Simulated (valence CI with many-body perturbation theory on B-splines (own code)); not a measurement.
# E1 transitions of Es XCIV

Calculated by configuration interaction combined with many-body perturbation theory (CI+MBPT): four valence electrons over a frozen Dirac-Fock core [He], radial functions for each j: 11 s, 11 p, 9 d, 7 f, 5 g, 2 h, 1 i, with the one-electron correlation potential Σ1, the two-electron term Σ2, the three-electron term Σ3, Breit, model QED; selected CI, second order for the rest (own B-spline code, finite nucleus).

No measured spectrum was set against this ion. As an estimate, large intervals hold to a few tenths of a per cent, small ones and those within an open d or f shell to about a per cent. Among the levels kept, up to 390 cm⁻¹ of a level comes from second order outside the variational space, and about a tenth of that is noise between levels of different J, which matters for small intervals.

Lines 1 to 50 of 175 in falling wavelength, among levels below 237880 × 10³ cm⁻¹, chosen from the strongest by gf and those to the six lowest levels. Wavelengths and rates use the calculated energies. Electric multipoles are in the length gauge, E1 and E2 with the static RPA response of the core. Weak lines are less certain than strong ones. Lines between different terms over intervals too small for the method are left out, as are lines whose strength nearly cancels. The highest levels of a list are the least certain.

Levels are named by their leading jj configuration (3d3/2^4 stands for four electrons in 3d with j = 3/2), which in mixed levels can hold well under half, so a name can repeat and another be missing. Letters in brackets count levels of one name in rising energy.

```csv
λ vac (Å),Upper,Lower,A (s⁻¹),log gf,Branch %
32.07,(2s 2p1/2 2p3/2^2) J=2 [a],(2s^2 2p3/2^2) J=2,5.55e+09,-2.37,0.0
28.77,(2s 2p1/2 2p3/2^2) J=3,(2s^2 2p3/2^2) J=2,2.60e+10,-1.65,0.0
25.50,(2s 2p1/2^2 2p3/2) J=2,(2s^2 2p1/2 2p3/2) J=2,3.24e+10,-1.80,43.9
24.87,(2s 2p1/2^2 3d5/2) J=3,(2s 2p1/2^2 3p3/2) J=2,3.68e+11,-0.62,0.0
24.76,(2s 2p1/2^2 2p3/2) J=2,(2s^2 2p1/2 2p3/2) J=1,3.70e+10,-1.77,50.1
24.66,(2s 2p1/2^2 3d5/2) J=2,(2s 2p1/2^2 3p3/2) J=1,5.35e+11,-0.61,0.0
24.66,(2s^2 2p1/2 3d5/2) J=3,(2s^2 2p1/2 3p3/2) J=2,5.75e+11,-0.44,0.0
24.51,(2s^2 2p1/2 3d5/2) J=2,(2s^2 2p1/2 3p3/2) J=1,5.63e+11,-0.60,0.0
21.37,(2s 2p1/2 2p3/2^2) J=1 [a],(2s^2 2p3/2^2) J=2,5.98e+10,-1.91,0.0
21.29,(2s 2p1/2 2p3/2^2) J=2 [b],(2s^2 2p3/2^2) J=2,4.37e+10,-1.83,0.0
19.98,(2s 2p1/2^2 2p3/2) J=1,(2s^2 2p1/2 2p3/2) J=2,1.15e+11,-1.69,0.0
19.52,(2s 2p1/2^2 2p3/2) J=1,(2s^2 2p1/2 2p3/2) J=1,2.44e+10,-2.38,0.0
6.977,(2s^2 2p1/2 3d3/2) J=1,(2s^2 2p1/2 3p1/2) J=0,1.31e+13,-0.54,0.2
6.825,(2s^2 2p3/2 3d3/2) J=2,(2s^2 2p3/2 3p1/2) J=1,1.05e+13,-0.44,0.2
6.823,(2s^2 2p3/2 3d3/2) J=2,(2s^2 2p3/2 3p1/2) J=2,1.03e+13,-0.44,0.2
6.812,(2s 2p1/2^2 3d3/2) J=1,(2s 2p1/2^2 3p1/2) J=0,1.44e+13,-0.52,1.7
6.796,(2s 2p1/2^2 3d3/2) J=1,(2s 2p1/2^2 3p1/2) J=1,7.40e+12,-0.81,0.9
6.788,(2s^2 2p3/2 3d3/2) J=3,(2s^2 2p3/2 3p1/2) J=2,2.13e+13,0.01,0.4
6.781,(2s 2p1/2^2 3d3/2) J=2,(2s 2p1/2^2 3p1/2) J=1,2.15e+13,-0.13,2.2
6.775,(2s 2p1/2^2 3p3/2) J=1,(2s 2p1/2^2 3s) J=0,2.05e+13,-0.37,1.5
6.759,(2s^2 2p3/2 3d3/2) J=1,(2s^2 2p3/2 3p1/2) J=1,1.77e+13,-0.44,0.3
6.754,(2s^2 2p1/2 3d3/2) J=2,(2s^2 2p1/2 3p1/2) J=1,2.18e+13,-0.13,2.4
6.716,(2s^2 2p3/2 3d3/2) J=0,(2s^2 2p3/2 3p1/2) J=1,2.18e+13,-0.83,0.4
6.706,(2s^2 2p3/2 3p3/2) J=1,(2s^2 2p3/2 3s) J=1,2.64e+13,-0.27,37.2
6.662,(2s^2 2p3/2 3p3/2) J=3,(2s^2 2p3/2 3s) J=2,3.26e+13,0.18,48.7
6.650,(2s^2 2p1/2 3d3/2) J=1,(2s^2 2p1/2 3p1/2) J=1,7.94e+12,-0.80,0.1
6.604,(2s 2p1/2^2 3p3/2) J=2,(2s 2p1/2^2 3s) J=1,2.83e+13,-0.03,3.1
6.599,(2s^2 2p1/2 3p3/2) J=2,(2s^2 2p1/2 3s) J=1,3.35e+13,0.04,63.7
6.591,(2s^2 2p1/2 3p3/2) J=1,(2s^2 2p1/2 3s) J=1,1.15e+13,-0.65,25.6
6.581,(2s^2 2p1/2 3p3/2) J=1,(2s^2 2p1/2 3s) J=0,2.28e+13,-0.35,50.8
6.546,(2s^2 2p3/2 3p3/2) J=2,(2s^2 2p3/2 3s) J=1,1.76e+13,-0.25,25.9
6.541,(2s 2p1/2^2 3p3/2) J=1,(2s 2p1/2^2 3s) J=1,1.17e+13,-0.65,0.9
6.497,(2s^2 2p3/2 3p3/2) J=2,(2s^2 2p3/2 3s) J=2,1.75e+13,-0.26,25.8
6.462,(2s^2 2p1/2 3d5/2) J=2,(2s 2p1/2^2 3s) J=1,5.50e+12,-0.76,0.1
6.401,(2s^2 2p3/2 3p3/2) J=0,(2s^2 2p3/2 3s) J=1,3.72e+13,-0.64,39.9
2.375,(2s^2 2p3/2^2) J=2,(2s 2p1/2^2 2p3/2) J=1,8.75e+11,-2.43,25.0
2.331,(2s^2 2p3/2^2) J=0,(2s 2p1/2^2 2p3/2) J=1,1.90e+12,-2.81,51.9
2.316,(2s^2 2p3/2^2) J=2,(2s 2p1/2^2 2p3/2) J=2,9.37e+11,-2.42,26.7
2.302,(2s 2p1/2^2 4p1/2) J=1,(2s 2p1/2^2 3d3/2) J=2,8.70e+13,-0.68,6.9
2.298,(2s^2 2p1/2 4p1/2) J=1,(2s^2 2p1/2 3d3/2) J=2,8.96e+13,-0.67,19.7
2.284,(2s^2 2p1/2 4s) J=0,(2s^2 2p1/2 3p3/2) J=1,2.95e+14,-0.64,39.6
2.283,(2s 2p1/2^2 4s) J=1,(2s 2p1/2^2 3p3/2) J=2,2.03e+14,-0.32,26.4
2.283,(2s 2p1/2^2 4s) J=0,(2s 2p1/2^2 3p3/2) J=1,2.96e+14,-0.64,39.9
2.282,(2s^2 2p1/2 4s) J=1,(2s^2 2p1/2 3p3/2) J=2,2.47e+14,-0.24,30.3
1.991,(2s 2p1/2 2p3/2^2) J=2 [a],(2s^2 2p1/2 2p3/2) J=2,9.13e+11,-2.57,1.3
1.987,(2s 2p1/2 2p3/2^2) J=2 [a],(2s^2 2p1/2 2p3/2) J=1,6.71e+13,-0.70,96.5
1.977,(2s 2p1/2 2p3/2^2) J=3,(2s^2 2p1/2 2p3/2) J=2,6.52e+13,-0.57,99.5
1.958,(2p1/2^2 2p3/2^2) J=2,(2s 2p1/2^2 2p3/2) J=1,1.98e+14,-0.24,48.5
1.957,(2s 2p3/2^3) J=2,(2s^2 2p3/2^2) J=2,2.05e+14,-0.23,98.3
1.953,(2p1/2 2p3/2^3) J=1,(2s 2p1/2 2p3/2^2) J=1 [a],3.07e+14,-0.28,48.7
```

Question: How does gf follow from A for the line at 6.775 Å?

Answer: gf = 1.4992 × (2J+1)_upper × A / σ², with σ = 14760937 cm⁻¹ and 2J+1 = 3: gf = 0.423.

The calculation behind this took 3.3 min on one thread of Arm Neoverse V2. The host was shared, so the time is rough.
